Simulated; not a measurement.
Consider the redistribution: `CNB[SiH2]O` + `C[SiH2][CH2][GeH3]` → `CNB[SiH2]C` + `O[SiH2][CH2][GeH3]`.

Program: an electronic-structure code. Geometries: PBE0-D4/def2-TZVP. ΔE: electronic, gas phase. CCSD(T)/CBS is the MP2 limit (def2-TZVPP, def2-QZVPP) plus CCSD(T) − MP2 in def2-TZVPP, frozen cores. Functionals use def2-TZVPP. B3LYP here is the variant with VWN-RPA as its local correlation; programs differ in this. For Ge outer-core shells are correlated without core-valence functions, which leaves a few kJ/mol of doubt a bond. Scalar relativity is left out up to krypton. Each species was taken in one conformer, which may not be the lowest.

| level | ΔE (kcal/mol) | difference from CCSD(T)/CBS |
| --- | --- | --- |
| PBE-D4 | -2.1 | 0.4 |
| r2SCAN-D4 | -2.6 | -0.1 |
| PBE0-D4 | -2.3 | 0.2 |
| B3LYP-D4 | -2.1 | 0.4 |
| ωB97X-V | -2.3 | 0.2 |
| ωB97M-V | -2.4 | 0.1 |
| B2PLYP | -2.4 | 0.1 |
| PBE | -2.3 | 0.2 |
| r2SCAN | -2.6 | -0.1 |
| PBE0 | -2.5 | 0.0 |
| B3LYP | -2.3 | 0.2 |
| HF/def2-TZVPP | -2.5 | 0.0 |
| MP2/def2-TZVPP | -2.4 | 0.1 |
| SCS-MP2/def2-TZVPP | -2.3 | 0.2 |
| CCSD/def2-TZVPP | -2.4 | 0.1 |
| CCSD(T)/def2-TZVPP | -2.4 | 0.1 |
| HF/def2-QZVPP | -2.5 | 0.0 |
| MP2/def2-QZVPP | -2.5 | 0.0 |
| SCS-MP2/def2-QZVPP | -2.3 | 0.2 |
| HF/CBS(def2) | -2.5 | 0.0 |
| MP2/CBS(def2) | -2.5 | 0.0 |
| CCSD/CBS(def2) | -2.5 | 0.0 |
| CCSD(T)/CBS | -2.5 | 0 |

Largest T1 diagnostic among the species: 0.013.

CCSD(T)/CBS has its own doubt, a few kJ/mol and more with outer-core shells, so smaller differences from it don't rank the levels.

Wall times of runs on species here (12 to 15 atoms): PBE-D4/def2-TZVPP single point (4 runs), 2.3 to 4.2 s each on 2 to 4 threads, plus one NVIDIA H100 GPU for one of the runs; CCSD(T)/def2-TZVPP single point (4 runs), 7 s to 6.9 min each on 2 to 4 threads, plus one NVIDIA H100 GPU for one of the runs. They ran on various AMD EPYC, Arm Neoverse and Intel Xeon processors. The hosts and some GPUs were shared, so the times are rough. The program was a development build.
